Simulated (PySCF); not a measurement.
A geometry optimisation on `[O+]#[C-]->[Mo](<-[C-]#[O+])(<-[C-]#[O+])(<-[C-]#[O+])(<-[C-]#[O+])<-[C-]#[O+]` (Mo(CO)6).

Computed with PBE0-D3(BJ)/def2-SVP geometry optimisation, gas phase, def2 core potentials past Kr (PySCF 2.14.0). Start geometry: GFN2-xTB. The input is one job of a driver script: a line of settings, then coordinates in Å.

Input:
```
{"job": {"xc": "PBE0", "basis": "def2-SVP", "d3": "d3bj", "grid": 1, "maxiter": 30, "shake": 0.03, "kind": "geom"}, "charge": 0, "multiplicity": 1}
Mo     0.063280    -0.076090     0.014230
C     -0.031470    -0.012410     1.975070
O     -0.093560    -0.001350     3.090010
C      0.107420     0.016970    -1.988420
O     -0.001530     0.002760    -3.144030
C      1.970300     0.017060    -0.004390
O      3.145280    -0.009110    -0.006310
C     -1.931030     0.002500    -0.026790
O     -3.117320    -0.011640     0.033640
C     -0.014090     1.972960     0.037570
O     -0.038090     3.106100     0.039770
C      0.031700    -1.976610     0.022790
O     -0.060250    -3.083240    -0.020960
```

Problem. Give the output.

Solution. 
```
step   0  E = -747.04030922  max force = 0.124521
step   1  E = -747.07668168  max force = 0.032395
step   2  E = -747.07836399  max force = 0.012116
step   3  E = -747.07972347  max force = 0.009066
step   4  E = -747.07994318  max force = 0.002411
step   5  E = -747.07998000  max force = 0.000661
step   6  E = -747.07999606  max force = 0.001533
step   7  E = -747.08000714  max force = 0.000725
step   8  E = -747.08000848  max force = 0.000237
optimisation converged
```

Energies in Eh; «max force» is the largest Cartesian gradient component in Eh/bohr.

Problem. Give the first gradient maximum in eV/Å.

Solution. With 1 Eh/bohr = 51.422 eV/Å, 6.403 eV/Å.

Main results: final energy -747.08001 Eh after 8 steps; dipole 0.01 D.

Problem. Where do the atoms end?

Solution. 0.097 Å rms from the input after alignment:
```
atom  x, y, z in Å
Mo1    0.0035   -0.0040    0.0018
C2    -0.0179   -0.0152    2.0545
O3    -0.0327   -0.0209    3.1956
C4     0.0210    0.0091   -2.0508
O5     0.0292    0.0176   -3.1920
C6     2.0564   -0.0008    0.0206
O7     3.1977    0.0005    0.0309
C8    -2.0489   -0.0088   -0.0194
O9    -3.1901   -0.0126   -0.0330
C10    0.0004    2.0486    0.0135
O11   -0.0026    3.1898    0.0205
C12    0.0065   -2.0571   -0.0079
O13    0.0080   -3.1982   -0.0122
```

Problem. How long does this job take on Arm Neoverse V1, one thread, shared host? And the peak memory of the process?

Solution. About 4.6 min, with 0.95 GiB resident at the peak, the Python interpreter and its libraries included.
Labels such as C1 count atoms from 1, the log's own numbers from 0.
